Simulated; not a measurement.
C₅H₄FN (`Fc1cccnc1`). The species carries charge 0 and has multiplicity 1.

```xyz
11

F    -2.0708   -1.3146    0.7555
C    -0.9564   -0.6936    0.3605
C    -0.9575    0.6727    0.1776
C     0.2303    1.2550   -0.2327
C     1.3389    0.4457   -0.4342
N     1.3253   -0.8701   -0.2540
C     0.1916   -1.4340    0.1387
H    -1.8584    1.2481    0.3524
H     0.2953    2.3241   -0.3942
H     2.2821    0.8768   -0.7559
H     0.1798   -2.5100    0.2863
```

(1) What are the harmonic wavenumbers in cm⁻¹ at PBE0-D4/def2-TZVP (finite differences of forces, unscaled)? (Estimate.)

(2) Is this a minimum?

(3) Give the ideal-gas thermochemistry at 298.15 K and 1 bar (rigid rotor, harmonic oscillator; point group Cs, symmetry number 1).

## Answers

(1) The program gave: 238, 403, 426, 515, 544, 626, 728, 828, 847, 932, 961, 999, 1041, 1072, 1128, 1224, 1281, 1317, 1351, 1477, 1524, 1654, 1660, 3180, 3184, 3210, 3225.

(2) Yes, all 27 modes are real.

(3) Zero-point energy 212.8 kJ/mol; H(298) − E = 228.4 kJ/mol; entropy 305.5 J/(mol·K), of which translation 165.9, rotation 112.2, vibration 27.4; G(298) − E = 137.3 kJ/mol.

Wall-clock times of runs on this molecule (11 atoms): PBE0-D4/def2-TZVP relaxation, 22 s; PBE0-D4/def2-TZVP vibrational analysis, 2.9 min. They ran on 4 threads of AMD EPYC 7B13. The hosts were shared, and the program was a development build.
